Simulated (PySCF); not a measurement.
Isomers of C4H11PSSi.

All values: PBE0/pcSseg-1 (PySCF) at GFN2-xTB geometries, gas phase, one conformer each.

Task: Rank by the highest IAO charge on any atom, lowest value first.
A. `[SiH3:1][P:2]1[CH2:3][CH2:4][S:5][CH2:6][CH2:7]1` with Si1–P2–C3–C4 164°, P2–C3–C4–S5 -72°, C3–C4–S5–C6 63°, C4–S5–C6–C7 -63°
B. `[CH3:1][CH2:2][Si:3]1([PH2:4])[CH2:5][S:6][CH2:7]1` with C1–C2–Si3–P4 -41°, C2–Si3–P4–H 84° and 177°
C. `[CH3:1][S:2][Si@H:3]([PH2:4])[CH:5]1[CH2:6][CH2:7]1` with C1–S2–Si3–P4 -35°, S2–Si3–P4–H -178° and 89°, S2–Si3–C5–C6 -74°
D. `[CH3:1][CH2:2][P@@:3]1(=[S:4])[CH2:5][C@H:6]1[SiH3:7]` with C1–C2–P3–S4 65°

Result: A (+0.402 e), C (+0.667 e), B (+0.883 e), D (+1.005 e).

Task: Rank by the lowest Hirshfeld charge on any atom, lowest value first.
A. `[SiH3:1][P:2]1[CH2:3][CH2:4][S:5][CH2:6][CH2:7]1` with Si1–P2–C3–C4 164°, P2–C3–C4–S5 -72°, C3–C4–S5–C6 63°, C4–S5–C6–C7 -63°
B. `[CH3:1][S:2][Si@H:3]([PH2:4])[CH:5]1[CH2:6][CH2:7]1` with C1–S2–Si3–P4 -35°, S2–Si3–P4–H -178° and 89°, S2–Si3–C5–C6 -74°
C. `[CH3:1][CH2:2][P@@:3]1(=[S:4])[CH2:5][C@H:6]1[SiH3:7]` with C1–C2–P3–S4 65°
D. `[CH3:1][CH2:2][Si:3]1([PH2:4])[CH2:5][S:6][CH2:7]1` with C1–C2–Si3–P4 -41°, C2–Si3–P4–H 84° and 177°

Result: C (-0.313 e), D (-0.178 e), B (-0.137 e), A (-0.119 e).

Task: Rank by dipole moment, lowest first.
A. `[CH3:1][S:2][Si@H:3]([PH2:4])[CH:5]1[CH2:6][CH2:7]1` with C1–S2–Si3–P4 -35°, S2–Si3–P4–H -178° and 89°, S2–Si3–C5–C6 -74°
B. `[CH3:1][CH2:2][Si:3]1([PH2:4])[CH2:5][S:6][CH2:7]1` with C1–C2–Si3–P4 -41°, C2–Si3–P4–H 84° and 177°
C. `[SiH3:1][P:2]1[CH2:3][CH2:4][S:5][CH2:6][CH2:7]1` with Si1–P2–C3–C4 164°, P2–C3–C4–S5 -72°, C3–C4–S5–C6 63°, C4–S5–C6–C7 -63°
D. `[CH3:1][CH2:2][P@@:3]1(=[S:4])[CH2:5][C@H:6]1[SiH3:7]` with C1–C2–P3–S4 65°

Result: C (0.74 D), A (1.28 D), B (2.12 D), D (4.17 D).

All values together:

```
                   SMILES  μ (D)  HOMO (eV)  LUMO (eV)  lowest IAO charge (e)  highest IAO charge (e)  lowest Hirshfeld charge (e)  highest Hirshfeld charge (e)
           CC[Si]1(P)CSC1   2.12      -6.25      -0.21             -0.630 (C)             +0.883 (Si)                   -0.178 (C)                   +0.354 (Si)
         CS[Si@H](P)C1CC1   1.28      -6.72      -0.01             -0.491 (C)             +0.667 (Si)                   -0.137 (C)                   +0.282 (Si)
           [SiH3]P1CCSCC1   0.74      -6.46       0.29             -0.433 (C)             +0.402 (Si)                   -0.119 (C)                   +0.252 (Si)
CC[P@@]1(=S)C[C@H]1[SiH3]   4.17      -6.29       0.10             -0.619 (C)              +1.005 (P)                   -0.313 (S)                   +0.319 (Si)
```

Conformers: `[CH3:1][CH2:2][Si:3]1([PH2:4])[CH2:5][S:6][CH2:7]1` with C1–C2–Si3–P4 -41°, C2–Si3–P4–H 84° and 177°; `[CH3:1][S:2][Si@H:3]([PH2:4])[CH:5]1[CH2:6][CH2:7]1` with C1–S2–Si3–P4 -35°, S2–Si3–P4–H -178° and 89°, S2–Si3–C5–C6 -74°; `[SiH3:1][P:2]1[CH2:3][CH2:4][S:5][CH2:6][CH2:7]1` with Si1–P2–C3–C4 164°, P2–C3–C4–S5 -72°, C3–C4–S5–C6 63°, C4–S5–C6–C7 -63°; `[CH3:1][CH2:2][P@@:3]1(=[S:4])[CH2:5][C@H:6]1[SiH3:7]` with C1–C2–P3–S4 65°.

Cost: 4 timed runs behind this (PBE0/pcSseg-1 NMR shielding; inputs of 18 atoms) took 31 to 97 s of wall time each, on one thread of various Arm Neoverse processors (where recorded). Some hosts were shared, so the times are rough.
